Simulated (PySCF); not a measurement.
Caution: the restricted solution is unstable towards spin-unrestricted or complex orbitals, so a lower solution exists and this singlet may not be the ground state. This singlet is an excited state, 0.47 eV above the relaxed triplet at the level frozen-core fic-MRCISD+Q@CASSCF(2e,2o)/cc-pVTZ.

B3LYP has the VWN-RPA correlation part, as in Gaussian. 

Method: B3LYP-D3(BJ)/def2-TZVP (PySCF).

```python
import json, numpy as np
from pyscf import gto, dft
from fastk import lowrank_exchange
atoms = """
C     -1.397440     0.007972     0.000010
C     -0.086330    -0.011744     0.000001
S      1.482265    -0.034953    -0.000010
"""
def scf(charge, spin, dm0=None):
    mol = gto.M(atom=atoms, basis='def2-tzvp', ecp={}, charge=charge, spin=spin, verbose=4, max_memory=1680)
    mf = dft.KS(mol, xc='b3lyp').density_fit(auxbasis="def2-universal-jkfit")
    mf.disp = 'd3bj'
    mf.grids.level = 3
    mf.conv_tol = 1e-8
    mf.max_cycle = 60
    mf.kernel(dm0)
    if not mf.converged:
        mf = mf.newton().run(mf.mo_coeff, mf.mo_occ).undo_soscf()
    return mf
mf = scf(0, 0)
lowrank_exchange(mf)  # same exchange matrices as the stock routine, built faster for response steps
e, occ = np.ravel(mf.mo_energy), np.ravel(mf.mo_occ)
ev = 27.211386245988
occupied, empty = np.sort(e[occ > 0]) * ev, np.sort(e[occ == 0]) * ev
print("highest occupied levels (eV):", np.round(occupied[-6:], 3))
print("lowest empty levels (eV):", np.round(empty[:6], 3))
res = dict(converged=bool(mf.converged), energy=mf.e_tot, dispersion=float(mf.get_dispersion()) if mf.do_disp() else 0.0, nlc=bool(mf.do_nlc()), nao=mf.mol.nao, cycles=mf.cycles,
           occupied=occupied[-8:].tolist(), empty=empty[:8].tolist(), dipole=mf.dip_moment().tolist(), s2=float(mf.spin_square()[0]),
           mulliken=mf.mulliken_pop(verbose=3)[1].tolist(), meta_lowdin=mf.mulliken_meta(verbose=3)[1].tolist())
mf.grids = dft.gen_grid.Grids(mf.mol).set(level=1).build()  # coarser grid for the response steps
res["stable_to_uks"] = bool(mf.stability(internal=False, external=True, return_status=True)[3])
json.dump(res, open("result.json", "w"))
```

Output (fastk is a local helper that only speeds up exchange builds; the second block of atomic charges is the meta-Löwdin one):

```
nuclear repulsion = 64.5501789622085
number of shells = 35
number of NR pGTOs = 155
number of NR cGTOs = 99
basis = def2-tzvp
ecp = {}

******** <class 'pyscf.df.df_jk.DFRKS'> ********
method = DFRKS
initial guess = minao
damping factor = 0
level_shift factor = 0
DIIS = <class 'pyscf.scf.diis.CDIIS'>
diis_start_cycle = 1
diis_space = 8
diis_damp = 0
SCF conv_tol = 1e-08
SCF conv_tol_grad = None
SCF max_cycles = 60
direct_scf = False
XC library pyscf.dft.libxc version 7.1.2
    S. Lehtola, C. Steigemann, M. J. T. Oliveira, and M. A. L. Marques,  SoftwareX 7, 1–5 (2018)
XC functionals = b3lyp
    P. J. Stephens, F. J. Devlin, C. F. Chabalowski, and M. J. Frisch,  J. Phys. Chem. 98, 11623 (1994)
radial grids:
    Treutler-Ahlrichs [JCP 102, 346 (1995); DOI:10.1063/1.469408] (M4) radial grids

becke partition: Becke, JCP 88, 2547 (1988); DOI:10.1063/1.454033
grids dens level: 3
symmetrized grids: False
small_rho_cutoff = 0
Initial guess from minao.
tot grids = 47120
******** <class 'pyscf.df.df.DF'> ********
auxbasis = def2-universal-jkfit
Calc dispersion correction with DFTD3.
Parameters: xc=b3lyp, version=d3bj, atm=False
init E= -474.600658637256

WARN: HOMO -0.236606596710768 == LUMO -0.236606592517105

cycle= 1 E= -474.248314423208  delta_E= 0.352  |g|= 0.21  |ddm|= 1.82
  HOMO = -0.24403691286501  LUMO = -0.205371290294167  gap/eV = 1.05215
cycle= 2 E= -474.190715558957  delta_E= 0.0576  |g|= 0.458  |ddm|= 0.728
  HOMO = -0.257923160721148  LUMO = -0.215937718544797  gap/eV = 1.14248
cycle= 3 E= -474.261030903614  delta_E= -0.0703  |g|= 0.0484  |ddm|= 0.431
  HOMO = -0.2580233388355  LUMO = -0.213634939925907  gap/eV = 1.20787
cycle= 4 E= -474.261705803043  delta_E= -0.000675  |g|= 0.0151  |ddm|= 0.0435
  HOMO = -0.258068241110522  LUMO = -0.21352799445059  gap/eV = 1.21200
cycle= 5 E= -474.261750097356  delta_E= -4.43e-05  |g|= 0.00789  |ddm|= 0.0176
  HOMO = -0.258011846690518  LUMO = -0.213311909941226  gap/eV = 1.21635
cycle= 6 E= -474.261766146923  delta_E= -1.6e-05  |g|= 0.00117  |ddm|= 0.00548
  HOMO = -0.258092639074729  LUMO = -0.213377471637454  gap/eV = 1.21676
cycle= 7 E= -474.26176651755  delta_E= -3.71e-07  |g|= 0.000136  |ddm|= 0.00105
  HOMO = -0.258073218261114  LUMO = -0.213356876364625  gap/eV = 1.21679
cycle= 8 E= -474.261766520681  delta_E= -3.13e-09  |g|= 5.99e-05  |ddm|= 0.000208
  HOMO = -0.258083094208981  LUMO = -0.213367186851688  gap/eV = 1.21678
Extra cycle  E= -474.261766513209  delta_E= 7.47e-09  |g|= 0.000159  |ddm|= 0.000183
converged SCF energy = -474.261766513209
highest occupied levels (eV): [-20.233 -13.593 -10.721 -10.619  -8.672  -7.023]
lowest empty levels (eV): [-5.806 -0.153 -0.084  1.136  2.004  4.648]
Calc dispersion correction with DFTD3.
Parameters: xc=b3lyp, version=d3bj, atm=False
Dipole moment(X, Y, Z, Debye):  2.85843, -0.04291, -0.00002
 ** Mulliken atomic charges  **
charge of    0C =     -0.16116
charge of    1C =      0.11164
charge of    2S =      0.04952
 ** Mulliken atomic charges  **
charge of    0C =     -0.10772
charge of    1C =     -0.15774
charge of    2S =      0.26546
tot grids = 16680
rhf_real2complex: lowest eigs of H = [-0.0180749   0.04177389  0.11242972]
<class 'pyscf.df.df_jk.DFRKS'> wavefunction has an real -> complex instability
rhf_external: lowest eigs of H = [-0.04875673 -0.01337093  0.04259846]
<class 'pyscf.df.df_jk.DFRKS'> wavefunction has an RHF/RKS -> UHF/UKS instability
```

Cost: about 6 core-seconds (a rough figure).
